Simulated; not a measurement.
Pu3+, 91 electrons, occupied as [Rn] 5f5.

All-electron calculation, Dirac Kohn-Sham, BLYP, spin-unpolarised, spherical densities, finite nucleus; open shells are shared between the two j in proportion to 2j + 1; Fermi nuclear charge, rms radius 5.8948 fm. Program: a radial shooting solver on a logarithmic mesh with Libxc functionals.

Energy parts (eV):
total: -807349.18
kinetic: 998865.22
electron-nucleus: -2090556.40
Hartree: 297910.17
exchange-correlation: -13568.17

Orbitals (lengths in bohr, moments of r in powers of bohr; <r^-3> diverges for s and p1/2; r(max) is where P^2 peaks; r(90%) holds 90 % of the orbital's charge):
| orbital | occ. | eigenvalue (eV) | r(90%) | r(max) | <r^-3> |
|---|---|---|---|---|---|
| 1s1/2 | 2 | -121906.1 | 0.0246 | 0.007817 | - |
| 2s1/2 | 2 | -22977.42 | 0.0867 | 0.04699 | - |
| 2p1/2 | 2 | -22201.64 | 0.0749 | 0.03331 | - |
| 2p3/2 | 4 | -17939.85 | 0.0888 | 0.04250 | 38230 |
| 3s1/2 | 2 | -5859.707 | 0.211 | 0.1328 | - |
| 3p1/2 | 2 | -5500.255 | 0.202 | 0.1226 | - |
| 3p3/2 | 4 | -4512.797 | 0.228 | 0.1409 | 9571 |
| 3d3/2 | 4 | -3937.339 | 0.204 | 0.1081 | 1707 |
| 3d5/2 | 6 | -3739.330 | 0.211 | 0.1129 | 1297 |
| 4s1/2 | 2 | -1530.442 | 0.443 | 0.2951 | - |
| 4p1/2 | 2 | -1366.173 | 0.445 | 0.2907 | - |
| 4p3/2 | 4 | -1105.909 | 0.497 | 0.3258 | 2555 |
| 4d3/2 | 4 | -842.8261 | 0.503 | 0.3132 | 429.6 |
| 4d5/2 | 6 | -795.2725 | 0.519 | 0.3232 | 317.3 |
| 4f5/2 | 6 | -449.1240 | 0.523 | 0.2734 | 79.40 |
| 4f7/2 | 8 | -436.4993 | 0.530 | 0.2778 | 74.10 |
| 5s1/2 | 2 | -362.6162 | 0.903 | 0.6096 | - |
| 5p1/2 | 2 | -297.5344 | 0.944 | 0.6256 | - |
| 5p3/2 | 4 | -234.1795 | 1.06 | 0.6977 | 619.3 |
| 5d3/2 | 4 | -138.3482 | 1.20 | 0.7497 | 86.97 |
| 5d5/2 | 6 | -128.8981 | 1.24 | 0.7731 | 63.27 |
| 5f5/2 | 2.14286 | -28.5664 | 2.05 | 0.9726 | 7.546 |
| 5f7/2 | 2.85714 | -27.4305 | 2.11 | 0.9917 | 6.853 |
| 6s1/2 | 2 | -74.6929 | 1.99 | 1.290 | - |
| 6p1/2 | 2 | -55.4772 | 2.23 | 1.401 | - |
| 6p3/2 | 4 | -44.8565 | 2.56 | 1.594 | 99.77 |
| 6d3/2 | 0 | -23.2654 | 3.61 | 2.088 | 8.246 |
| 6d5/2 | 0 | -22.3829 | 3.73 | 2.171 | 5.903 |
| 7s1/2 | 0 | -22.7792 | 4.48 | 2.974 | - |
| 7p1/2 | 0 | -18.0772 | 5.13 | 3.400 | - |
| 7p3/2 | 0 | -16.1068 | 5.65 | 3.779 | 19.95 |

The highest occupied level is 5f7/2 at -27.430 eV. For comparison, the ionisation energy in NIST's Atomic Spectra Database is 35.0 eV (semi-empirical). In exact Kohn-Sham theory the highest level is minus the ionisation energy, but local and semilocal functionals leave it too shallow, through self-interaction and a potential that decays too fast; potentials with the right tail come closer. The electron density at the nucleus is 7.247e+06 e/bohr^3.

Beside tabulated values, note that spin-unpolarised runs miss the spin-polarisation part of the exchange energy of open shells.

Cost: the run behind this took 0.26 s (wall time) on one thread (processor not recorded).
